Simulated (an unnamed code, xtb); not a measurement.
Isomer energy: GFN2-xTB against B3LYP (VWN5) for 6 period-3 main-group species (kcal/mol; each level at its own relaxed geometries; xtb for GFN2-xTB; the unnamed code for the rest; where no basis is named, def2-TZVP; DFT functionals carry a dispersion term only where D3 is named).

```
species                                                                                         quantity  GFN2-xTB
------------------------------------------  ------------------------------------------------------------  --------
CH6Si2, singlet                                          [SiH2]=C[SiH3] (Cs) above C1[SiH2][SiH2]1 (C2v)      -9.7
Cl2H2O2Si2, singlet                         O=[Si](O)[SiH](Cl)Cl (C1) above Cl[Si@H]1O[Si@H](Cl)O1 (C2h)      39.1
CH7ClSi2 (SMILES C[SiH2][SiH2]Cl), singlet               [SiH3][SiH2]CCl (C1) above C[SiH2][SiH2]Cl (C1)      32.8
C5H10Si, singlet                                      C[Si][C@H]1C[C@@H]1C (C1) above C[SiH]1CC=CC1 (Cs)      29.3
Si(Me)4 (SMILES C[Si](C)(C)C), singlet                      CC(C)(C)[SiH3] (C3v) above C[Si](C)(C)C (Td)     -15.6
C2H7NSi (SMILES [H]/N=C\[SiH2]C), singlet                 [H]/N=[SiH]\CC (Cs) above [H]/N=C\[SiH2]C (C1)     -26.7
```

Q: Predict the sign and size of the difference between GFN2-xTB and B3LYP (VWN5) for these rows.

A: Over these rows GFN2-xTB lies above B3LYP (VWN5) in 0 and below it in 6. Mean signed difference -24.18 kcal/mol (median -22.78), mean absolute 24.18 kcal/mol. Range: -50.0 (Si(Me)4 (SMILES C[Si](C)(C)C), singlet) to -6.7 (CH7ClSi2 (SMILES C[SiH2][SiH2]Cl), singlet); nearest: CH7ClSi2 (SMILES C[SiH2][SiH2]Cl), singlet.

```tsv
species	quantity	GFN2-xTB	PBE	B3LYP (VWN5)	GFN2-xTB − B3LYP (VWN5)
CH6Si2, singlet	[SiH2]=C[SiH3] (Cs) above C1[SiH2][SiH2]1 (C2v)	-9.7	10.1	5.0	-14.8
Cl2H2O2Si2, singlet	O=[Si](O)[SiH](Cl)Cl (C1) above Cl[Si@H]1O[Si@H](Cl)O1 (C2h)	39.1	60.1	65.8	-26.8
CH7ClSi2 (SMILES C[SiH2][SiH2]Cl), singlet	[SiH3][SiH2]CCl (C1) above C[SiH2][SiH2]Cl (C1)	32.8	38.7	39.5	-6.7
C5H10Si, singlet	C[Si][C@H]1C[C@@H]1C (C1) above C[SiH]1CC=CC1 (Cs)	29.3	46.4	48.1	-18.8
Si(Me)4 (SMILES C[Si](C)(C)C), singlet	CC(C)(C)[SiH3] (C3v) above C[Si](C)(C)C (Td)	-15.6	34.0	34.4	-50.0
C2H7NSi (SMILES [H]/N=C\[SiH2]C), singlet	[H]/N=[SiH]\CC (Cs) above [H]/N=C\[SiH2]C (C1)	-26.7	-0.5	1.4	-28.1
```

Energies are electronic, between relaxed structures, without zero-point terms. B3LYP (VWN5) is itself an approximate functional, so these are differences between two approximations. How the rows were picked: each rests on the lowest structure that B3LYP (VWN5) found for a species, and only if it has the bonds drawn (isomer and cluster sets apart). 52 such values of this class stand on points that pass the checks (modes over 15 cm⁻¹, clear bonding, no singlet with degenerate open orbitals and, where defined, T1 under 0.022 for singlets or 0.03 for open shells and <S²> within 0.1 of the pure value); species with a large T1 in CCSD(T) are not taken. For 9 of them GFN2-xTB reaches like points (same bonds, angles within 12°, torsions within 30°, angle sums at three-coordinate atoms within 8°) that pass too; the other 43 are left out, so the spread may be understated. These 6, one a species, are a random draw from those not tabulated elsewhere. Differences are taken before rounding.
